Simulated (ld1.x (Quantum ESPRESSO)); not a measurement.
## Plane-wave convergence, TM potential for Fr (Z = 87)

ld1.x (Quantum ESPRESSO) 7.5 input, shortened:

```
&input
   title='Fr', zed=87., rel=1, dft='PBE', iswitch=3,
   config='[Rn] 6d0 7s0.5 7p0.5'
 /
 &inputp
   pseudotype=2, tm=.true., lloc=2,
   nlcc=.false.
 /
3
6S  1  0   2.00   0.00  1.85  1.85  0.0
6P  2  1   6.00   0.00  3.10  3.10  0.0
6D  3  2   0.00   0.00  4.20  4.20  0.0
 &test
   configts(1)='6s2 6p6 6d0 7s0.5 7p0.5'
 /
```

Occupied shells without a wave of their own: 7p, 7s. They enter only through the test configuration that unscreens the potential.

The pseudo-atom Hamiltonian at the reference potential is diagonalised in spherical Bessel functions j_l(qr) that vanish at 20 bohr, with q² up to the cutoff. All-electron valence levels (Ry): 6s -2.1478, 7s -0.1896, 6p -0.9519, 7p -0.0715, 6d -0.0471.

Problem. How do the lowest levels (Ry) of each channel move with the cutoff, and are there ghosts?

Solution.

```
cutoff (Ry)     s #1     s #2     p #1     p #2    p #3     d #1    f #1    f #2  Σ f·Δε (mRy)
          8  -1.9985  -0.2029  -0.9495  -0.0714  0.0403  -0.0466  0.0546  0.1665         313.5
         12  -2.1029  -0.2040  -0.9513  -0.0714  0.0403  -0.0466  0.0546  0.1665          93.7
         21  -2.1261  -0.2043  -0.9518  -0.0715  0.0402  -0.0466  0.0546  0.1665          43.7
         30  -2.1377  -0.2044  -0.9519  -0.0715  0.0402  -0.0466  0.0546  0.1665          20.3
         40  -2.1465  -0.2044  -0.9519  -0.0715  0.0402  -0.0466  0.0546  0.1665           2.6
         50  -2.1469  -0.2044  -0.9519  -0.0715  0.0402  -0.0466  0.0546  0.1665           1.9
         70  -2.1477  -0.2044  -0.9519  -0.0715  0.0402  -0.0466  0.0546  0.1665           0.3
         90  -2.1478  -0.2044  -0.9519  -0.0715  0.0402  -0.0466  0.0546  0.1665           0.1
        400  -2.1478  -0.2044  -0.9519  -0.0715  0.0402  -0.0466  0.0546  0.1665           0.0
```

Result: no extra level below or beside the all-electron valence levels (s, p, d, f tested); 10 mRy is reached at 35 Ry and 1 mRy at 70 Ry.

Its largest configuration-test error is +491 meV.

Cost: the calculation behind this took 1.7 s of wall time on one thread (processor not recorded).
